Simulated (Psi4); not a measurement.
C$_{3}$H$_{11}$BFN (SMILES BF.CN(C)C), singlet, at a GFN2-xTB geometry; Psi4 with MP2/def2-TZVPP.

Psi4 was given this input:
```
memory 2 GB

molecule mol {
0 1
B    -0.933831    0.119313    0.986444
H    -0.421365    0.427934    2.017916
H    -1.639456   -0.841353    1.018316
F    -1.567935    1.200084    0.386791
C     1.077694   -1.374898    0.432585
N     0.311352   -0.241846   -0.072312
C     1.174513    0.930054   -0.199664
C    -0.260517   -0.565290   -1.377289
H     1.896991   -1.626009   -0.246934
H     0.421780   -2.235826    0.541701
H     1.482561   -1.130461    1.412208
H     0.571310    1.779780   -0.511468
H     1.968228    0.754398   -0.930981
H     1.616554    1.161265    0.766774
H     0.525561   -0.748905   -2.114874
H    -0.888370   -1.448940   -1.288835
H    -0.882828    0.264525   -1.704774
}

set {
  basis def2-tzvpp
  reference rhf
  freeze_core true
}

energy('mp2')
print_variables()
```

What the program printed (banner, timings and long lists left out):

```
    SCF Algorithm Type (re)set to DF.

   => Loading Basis Set <=

    Name: DEF2-TZVPP
    Role: ORBITAL
    Keyword: BASIS

         ---------------------------------------------------------
                                   SCF
               by Justin Turney, Rob Parrish, Andy Simmonett
                          and Daniel G. A. Smith
                              RHF Reference
         ---------------------------------------------------------

  ==> Geometry <==

    Molecular point group: c1
    Full point group: C1

    Geometry (in Angstrom), charge = 0, multiplicity = 1:

       Center              X                  Y                   Z               Mass
    ------------   -----------------  -----------------  -----------------  -----------------
         B           -0.855655231857     0.065162567529     0.959940651061    11.009305360000
         H           -0.343189231857     0.373783567529     1.991412651061     1.007825032230
         H           -1.561280231857    -0.895503432471     0.991812651061     1.007825032230
         F           -1.489759231857     1.145933567529     0.360287651061    18.998403162730
         C            1.155869768143    -1.429048432471     0.406081651061    12.000000000000
         N            0.389527768143    -0.295996432471    -0.098815348939    14.003074004430
         C            1.252688768143     0.875903567529    -0.226167348939    12.000000000000
         C           -0.182341231857    -0.619440432471    -1.403792348939    12.000000000000
         H            1.975166768143    -1.680159432471    -0.273437348939     1.007825032230
         H            0.499955768143    -2.289976432471     0.515197651061     1.007825032230
         H            1.560736768143    -1.184611432471     1.385704651061     1.007825032230
         H            0.649485768143     1.725629567529    -0.537971348939     1.007825032230
         H            2.046403768143     0.700247567529    -0.957484348939     1.007825032230
         H            1.694729768143     1.107114567529     0.740270651061     1.007825032230
         H            0.603736768143    -0.803055432471    -2.141377348939     1.007825032230
         H           -0.810194231857    -1.503090432471    -1.315338348939     1.007825032230
         H           -0.804652231857     0.210374567529    -1.731277348939     1.007825032230

  Running in c1 symmetry.

  Rotational constants: A =      0.15862  B =      0.08771  C =      0.08693 [cm^-1]
  Rotational constants: A =   4755.40885  B =   2629.52162  C =   2606.24339 [MHz]
  Nuclear repulsion =  270.215961172722587

  Charge       = 0
  Multiplicity = 1
  Electrons    = 50
  Nalpha       = 25
  Nbeta        = 25

  ==> Algorithm <==

  SCF Algorithm Type is DF.
  DIIS enabled.
  MOM disabled.
  Fractional occupation disabled.
  Guess Type is SAD.
  Energy threshold   = 1.00e-08
  Density threshold  = 1.00e-08
  Integral threshold = 1.00e-12

  ==> Primary Basis <==

  Basis Set: DEF2-TZVPP
    Blend: DEF2-TZVPP
    Number of shells: 132
    Number of basis functions: 340
    Number of Cartesian functions: 381
    Spherical Harmonics?: true
    Max angular momentum: 3

   => Loading Basis Set <=

    Name: (DEF2-TZVPP AUX)
    Role: JKFIT
    Keyword: DF_BASIS_SCF

  ==> Integral Setup <==

  SCF_SUBTYPE=INCORE selected. In-core MEM_DF algorithm will be used.
  Using in-core AOs.

  ==> MemDFJK: Density-Fitted J/K Matrices <==

    J tasked:                   Yes
    K tasked:                   Yes
    wK tasked:                   No
    Algorithm:                 Core
    Schwarz Cutoff:           1E-12
    Mask sparsity (%):       3.6574
    Fitting Condition:        1E-10

   => Auxiliary Basis Set <=

  Basis Set: (DEF2-TZVPP AUX)
    Blend: DEF2-UNIVERSAL-JKFIT
    Number of shells: 216
    Number of basis functions: 652
    Number of Cartesian functions: 762
    Spherical Harmonics?: true
    Max angular momentum: 4

[...]

  ==> Post-Iterations <==

    Orbital Energies [Eh]
    ---------------------

    Doubly Occupied:

[...]
      25A     -0.409779

    Virtual:

[...]
    Final Occupation by Irrep:
              A
    DOCC [    25 ]
    NA   [    25 ]
    NB   [    25 ]

  @DF-RHF Final Energy:  -298.74702098590882

   => Energetics <=

    Nuclear Repulsion Energy =            270.2159611727225865
    One-Electron Energy =                -943.7080330162636983
    Two-Electron Energy =                 374.7450508576322932
    Total Energy =                       -298.7470209859088186

Computation Completed

Properties will be evaluated at   0.000000,   0.000000,   0.000000 [a0]

Properties computed using the SCF density matrix

 Multipole Moments:

 ------------------------------------------------------------------------------------
     Multipole            Electronic (a.u.)      Nuclear  (a.u.)        Total (a.u.)
 ------------------------------------------------------------------------------------

 L = 1.  Multiply by 2.5417464519 to convert [e a0] to [Debye]
 Dipole X            :         -5.6926590            7.3865396            1.6938806
 Dipole Y            :          4.3224934           -5.1164687           -0.7939753
 Dipole Z            :          1.4482694           -2.5042111           -1.0559417
 Magnitude           :                                                    2.1481716

 ------------------------------------------------------------------------------------

  //>>>>>>>>>>>>>>>>>>>>>>>>>>>>>>>>>>>//
  //               DFMP2               //
  //<<<<<<<<<<<<<<<<<<<<<<<<<<<<<<<<<<<//

   => Loading Basis Set <=

    Name: (DEF2-TZVPP AUX)
    Role: RIFIT
    Keyword: DF_BASIS_MP2

	 --------------------------------------------------------
	                          DF-MP2
	      2nd-Order Density-Fitted Moller-Plesset Theory

	        Rob Parrish, Justin Turney, Andy Simmonett,
	           Ed Hohenstein, and C. David Sherrill
	 --------------------------------------------------------

   => Auxiliary Basis Set <=

  Basis Set: (DEF2-TZVPP AUX)
    Blend: DEF2-TZVPP-RI
    Number of shells: 242
    Number of basis functions: 786
    Number of Cartesian functions: 955
    Spherical Harmonics?: true
    Max angular momentum: 4

	 --------------------------------------------------------
	                 NBF =   340, NAUX =   786
	 --------------------------------------------------------
	   CLASS    FOCC     OCC    AOCC    AVIR     VIR    FVIR
	   PAIRS       6      25      19     315     315       0
	 --------------------------------------------------------

	-----------------------------------------------------------
	 ==================> DF-MP2 Energies <====================
	-----------------------------------------------------------
	 Reference Energy          =    -298.7470209859088186 [Eh]
	 Singles Energy            =      -0.0000000000000000 [Eh]
	 Same-Spin Energy          =      -0.2589313887938172 [Eh]
	 Opposite-Spin Energy      =      -0.8707167169232067 [Eh]
	 Correlation Energy        =      -1.1296481057170240 [Eh]
	 Total Energy              =    -299.8766690916258426 [Eh]
	-----------------------------------------------------------
	 ================> DF-SCS-MP2 Energies <==================
	-----------------------------------------------------------
	 SCS Same-Spin Scale       =       0.3333333333333333 [-]
	 SCS Opposite-Spin Scale   =       1.2000000000000000 [-]
	 SCS Same-Spin Energy      =      -0.0863104629312724 [Eh]
	 SCS Opposite-Spin Energy  =      -1.0448600603078479 [Eh]
	 SCS Correlation Energy    =      -1.1311705232391203 [Eh]
	 SCS Total Energy          =    -299.8781915091479391 [Eh]
	-----------------------------------------------------------

  Variable Map:
  ----------------------------------------------------------------------------
[...]
  Array Variable Map:
  ----------------------------------------------------------------------------
[...]
[...]
```
